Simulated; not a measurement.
The numbers below are computed, except where a source is named.
Species: the ytterbium ion Yb21+. Configuration: [Kr] 4d9.5 4f3.5 (fractional occupations, a model configuration).

Level of theory: non-relativistic Kohn-Sham, BP86, spin-polarised, spherical densities, point nucleus; open shells are filled with parallel spins first (spin-orbit coupling, left out, can overturn this in heavy ions); relativity is left out, which matters for an element this heavy (a radial shooting solver on a logarithmic mesh with Libxc functionals).

Energy parts (hartree):
part                       energy
total                 -13221.7068
kinetic                13218.9456
electron-nucleus      -30353.9642
Hartree                 4171.3174
exchange-correlation    -258.0056

Orbitals (lengths in bohr, moments of r in powers of bohr; <r^-3> diverges for s and p1/2; r(90%) holds 90 % of the orbital's charge):
\begin{tabular}{lrrrrrr}
orbital & occ. & eigenvalue (hartree) & <r^-3> & <r> & r(90%) & <r^2> \\ \hline
1s up & 1 & -2108.118 & - & 0.02165 & 0.0385 & 0.0006265 \\
1s down & 1 & -2108.118 & - & 0.02165 & 0.0385 & 0.0006265 \\
2s up & 1 & -360.5131 & - & 0.09175 & 0.141 & 0.009868 \\
2s down & 1 & -360.4927 & - & 0.09174 & 0.141 & 0.009867 \\
2p up & 3 & -345.5548 & 11900 & 0.07768 & 0.125 & 0.007313 \\
2p down & 3 & -345.5403 & 11900 & 0.07768 & 0.125 & 0.007312 \\
3s up & 1 & -97.97490 & - & 0.2339 & 0.341 & 0.06231 \\
3s down & 1 & -97.83295 & - & 0.2337 & 0.341 & 0.06221 \\
3p up & 3 & -91.16850 & 2508 & 0.2238 & 0.333 & 0.05786 \\
3p down & 3 & -91.03880 & 2514 & 0.2236 & 0.333 & 0.05775 \\
3d up & 5 & -78.47975 & 436.6 & 0.1971 & 0.305 & 0.04543 \\
3d down & 5 & -78.38094 & 437.5 & 0.1969 & 0.305 & 0.04532 \\
4s up & 1 & -35.12402 & - & 0.5020 & 0.713 & 0.2830 \\
4s down & 1 & -34.91405 & - & 0.5027 & 0.714 & 0.2837 \\
4p up & 3 & -32.28522 & 639.5 & 0.5057 & 0.726 & 0.2890 \\
4p down & 3 & -32.07613 & 635.9 & 0.5064 & 0.727 & 0.2898 \\
4d up & 5 & -27.15091 & 101.2 & 0.5098 & 0.749 & 0.2974 \\
4d down & 4.5 & -26.94071 & 100.5 & 0.5109 & 0.751 & 0.2987 \\
4f up & 3.5 & -20.58552 & 22.69 & 0.5042 & 0.771 & 0.2938 \\
4f down & 0 & -20.36459 & 22.59 & 0.5060 & 0.775 & 0.2962 \\
\end{tabular}

The highest occupied level is 4f up at -560.16 eV. Summed over all electrons, <r^2> = 7.153 bohr^2, which gives a Langevin (diamagnetic) susceptibility term of -5.66 x 10^-6 cm^3/mol.

Cost: the calculation behind this took 0.15 s on one thread (processor not recorded).
